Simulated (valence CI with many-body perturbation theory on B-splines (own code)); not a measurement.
**Bk XCII: what each term of the Hamiltonian does**

Calculated by valence CI with perturbative core correlation (CI+MBPT): four valence electrons over a frozen Dirac-Fock core [He], radial functions for each j: 11 s, 11 p, 9 d, 7 f, 5 g, 2 h, 1 i, with the one-electron correlation potential Σ1, the two-electron term Σ2, the three-electron term Σ3, Breit, model QED; selected CI, second order for the rest (own B-spline code, finite nucleus).

The last digits are not significant, and no measured levels were compared; by estimate large intervals hold to a few tenths of a per cent, small ones and those within an open d or f shell to about a per cent. Among the levels kept, up to 280 cm⁻¹ of a level comes from second order outside the variational space, and about a tenth of that is noise between levels of different J, which matters for small intervals.

Each rung adds one term. CI alone is the Dirac-Coulomb CI over the frozen core; QED comes last and gives the full result, which names the levels. Energies are above (2s^2 2p1/2^2) J=0 on the same rung, in Ry.

Levels are named by their leading jj configuration (3d3/2^4 stands for four electrons in 3d with j = 3/2), which in mixed levels can hold well under half, so a name can repeat and another be missing. Letters in brackets count levels of one name in rising energy.

```tsv
Level	CI alone	+ Σ1	+ Σ2	+ Σ3	+ Breit	Full
(2s^2 2p1/2 2p3/2) J=1	387.2	387.3	387.3	387.3	382.1	382.2
(2s^2 2p1/2 2p3/2) J=2	389.8	389.8	389.8	389.8	383.2	383.3
(2s 2p1/2^2 2p3/2) J=2	423.6	423.6	423.6	423.6	421.2	417.8
(2s 2p1/2^2 2p3/2) J=1	432.5	432.5	432.5	432.5	430.8	427.4
(2s^2 2p3/2^2) J=2	780.3	780.3	780.3	780.3	769.9	770.1
(2s^2 2p3/2^2) J=0	785.7	785.8	785.8	785.7	776.9	777.1
(2s 2p1/2 2p3/2^2) J=2 [a]	807.9	807.9	807.9	807.9	800.9	797.6
(2s 2p1/2 2p3/2^2) J=3	813.5	813.6	813.6	813.5	804.2	800.9
(2s 2p1/2 2p3/2^2) J=0	818.0	818.1	818.0	818.0	812.4	809.1
(2s 2p1/2 2p3/2^2) J=1 [a]	821.5	821.5	821.5	821.5	814.8	811.5
(2s 2p1/2 2p3/2^2) J=2 [b]	823.0	823.0	823.0	823.0	815.0	811.7
(2s 2p1/2 2p3/2^2) J=1 [b]	822.2	822.2	822.2	822.2	815.5	812.2
(2p1/2^2 2p3/2^2) J=2	859.8	859.8	859.8	859.7	856.1	849.3
(2p1/2^2 2p3/2^2) J=0	865.4	865.3	865.3	865.3	863.2	856.4
(2s 2p3/2^3) J=2	1207.0	1207.0	1207.0	1207.0	1195.3	1192.2
(2s 2p3/2^3) J=1	1215.8	1215.9	1215.9	1215.9	1204.9	1201.7
(2p1/2 2p3/2^3) J=1	1249.0	1249.0	1249.0	1248.9	1241.3	1234.5
(2p1/2 2p3/2^3) J=2	1251.5	1251.5	1251.5	1251.5	1242.4	1235.6
(2s^2 2p1/2 3s) J=0	1501.1	1501.2	1501.2	1501.1	1494.2	1494.8
```

Question: How does the ionisation energy move along the ladder, and which term matters most?

Answer: CI alone 35635, + Σ1 35636, + Σ2 35636, + Σ3 35636, + Breit 35525, + QED 35517 eV. The largest step is Breit, -111 eV. NIST lists 35500 ± 300 eV (theoretical).

Timing: the calculation behind this took 3.6 min of wall time on one thread of Arm Neoverse V1. The host was shared with other jobs.
